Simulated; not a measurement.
Consider the redistribution: `C[Si](Cl)(Cl)[GeH3]` + `[SiH3][SiH2][GeH2][SiH2][GeH3]` → `C[Si]([SiH3])(Cl)Cl` + `[GeH3][SiH2][GeH2][SiH2][GeH3]`.

Calculated with an electronic-structure code (gas phase, PBE0-D4/def2-TZVP geometries, no zero-point term in ΔE). CBS: MP2 limit from def2 TZ/QZ plus the TZ coupled-cluster correction, frozen cores. DFT in def2-TZVPP. B3LYP here is the variant with VWN-RPA as its local correlation; programs differ in this. HSE06 is defined as in plane-wave codes. For Ge outer-core shells are correlated without core-valence functions, which leaves a few kJ/mol of doubt a bond. Scalar relativity is left out up to krypton. Each species was taken in one conformer, which may not be the lowest.

| level | ΔE (kcal/mol) | difference from CCSD(T)/CBS |
| --- | --- | --- |
| LDA (SPW92) | 0.2 | 0.3 |
| PBE-D4 | 0.1 | 0.2 |
| revPBE-D4 | 0.2 | 0.3 |
| BLYP-D4 | 0.0 | 0.1 |
| r2SCAN-D4 | 0.1 | 0.2 |
| B97M-V | 0.3 | 0.4 |
| B3LYP-D4 | 0.0 | 0.1 |
| r2SCANh-D4 | 0.1 | 0.2 |
| r2SCAN0-D4 | 0.0 | 0.1 |
| HSE06-D4 | 0.0 | 0.1 |
| BHLYP-D4 | -0.2 | -0.1 |
| CAM-B3LYP-D4 | -0.1 | 0.0 |
| ωB97X-V | 0.0 | 0.1 |
| ωB97M-V | 0.0 | 0.1 |
| B2PLYP | -0.1 | 0.0 |
| PBE-QIDH | 0.0 | 0.1 |
| PBE | 0.1 | 0.2 |
| revPBE | 0.1 | 0.2 |
| BLYP | 0.0 | 0.1 |
| PBE0 | 0.0 | 0.1 |
| B3LYP | 0.0 | 0.1 |
| r2SCANh | 0.1 | 0.2 |
| r2SCAN0 | 0.0 | 0.1 |
| BHLYP | -0.2 | -0.1 |
| CAM-B3LYP | -0.1 | 0.0 |
| LC-ωPBE | 0.0 | 0.1 |
| RPA@PBE/def2-TZVPP | -0.1 | 0.0 |
| HF/def2-SVP | -0.1 | 0.0 |
| CCSD/def2-SVP | 0.0 | 0.1 |
| CCSD(T)/def2-SVP | 0.0 | 0.1 |
| MP2/def2-TZVPP | -0.1 | 0.0 |
| SCS-MP2/def2-TZVPP | -0.1 | 0.0 |
| CCSD/def2-TZVPP | -0.1 | 0.0 |
| CCSD(T)/def2-TZVPP | -0.1 | 0.0 |
| HF/def2-QZVPP | -0.3 | -0.2 |
| MP2/def2-QZVPP | -0.1 | 0.0 |
| SCS-MP2/def2-QZVPP | -0.1 | 0.0 |
| HF/CBS(def2) | -0.3 | -0.2 |
| MP2/CBS(def2) | -0.1 | 0.0 |
| CCSD/CBS(def2) | -0.1 | 0.0 |
| CCSD(T)/CBS | -0.1 | 0 |

Largest T1 diagnostic among the species: 0.013.

Leaving LDA and LC-ωPBE aside and taking each functional with its dispersion term where it has one, the values spread over 0.4 kcal/mol, from BHLYP-D4 to B97M-V.

CCSD(T)/CBS has its own doubt, a few kJ/mol and more with outer-core shells, so smaller differences from it don't rank the levels.

Wall times of runs on species here (11 to 17 atoms): revPBE-D4/def2-TZVPP single point (4 runs), 1.6 to 3.4 s each on 3 to 4 threads, plus one NVIDIA H100 GPU for 2 of the runs; PBE0-D4/def2-TZVPP single point (4 runs), 3.4 to 7 s each on 3 to 4 threads, plus one NVIDIA H100 GPU for 2 of the runs; wB97X-V/def2-TZVPP single point (4 runs), 2.8 to 14 s each on 3 to 4 threads, plus one NVIDIA H100 GPU for 2 of the runs; PBE0-D4/def2-TZVP vibrational analysis (2 runs), 3.2 to 4.3 min each on 4 threads. They ran on AMD EPYC 7R13 or Arm Neoverse V2 (where recorded). Some hosts and some GPUs were shared with other jobs. The program was a development build.
